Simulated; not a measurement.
Trial structure: CH7Si2 (intended: SMILES [SiH3][CH][SiH3]), torsions set: Si1-C2-Si3-H8 = 0 deg, H4-Si1-C2-Si3 = 180 deg.

```xyz
10

Si     1.6257     0.0183     0.4454
C      0.0465    -0.5524    -0.3565
Si    -1.6485     0.2114    -0.2935
H      2.7076    -0.9121     0.1079
H      1.9882     1.3544    -0.0495
H      1.4652     0.0842     1.8983
H      0.1281    -1.4461    -0.9665
H     -1.6087     1.4258     0.5322
H     -2.5999    -0.7253     0.3246
H     -2.1044     0.5417    -1.6421
```
Charge 0, spin multiplicity 2.

Question: Describe the outcome of relaxing it with PBE0/def2-TZVP, unrestricted.

Answer: After 6 energy evaluations the energy has fallen by 0.92 kcal/mol and the intended bonds are there. The end point (Cs): first-order saddle, 55i cm⁻¹. The set torsions now read 1, 179°. The lowest imaginary mode moves mainly H4, H5, H6, H7.
Followed downhill from there, the structure relaxes by a further 0.24 kcal/mol and now the bonds are those of the previous point (now against before: another conformation, H–Si–C–Si torsions 0/120/121° against 1/58/60/119/121/179°). The end point (C2v): minimum. The set torsions now read 0, -120°.

Final geometry:
```xyz
10

Si     1.5909     0.0065     0.4881
C     -0.0083    -0.6544    -0.1552
Si    -1.5893     0.2618    -0.4174
H      2.6732    -0.1780    -0.5197
H      1.4691     1.4531     0.8036
H      1.9978    -0.7243     1.7216
H     -0.0203    -1.7146    -0.4117
H     -1.4362     1.6884    -0.0324
H     -2.6824    -0.3429     0.3955
H     -2.0016     0.1896    -1.8478
```

At the end point <S²> = 0.75. Bonds are judged by distance (1.2 times the sum of covalent radii, 1.32 for bridging hydrogen, 1.5 where pieces are held stiffly; atoms across a flat four-ring of two O, N, S or halogen bridges, and doubly bridged s-block atoms, are not joined).
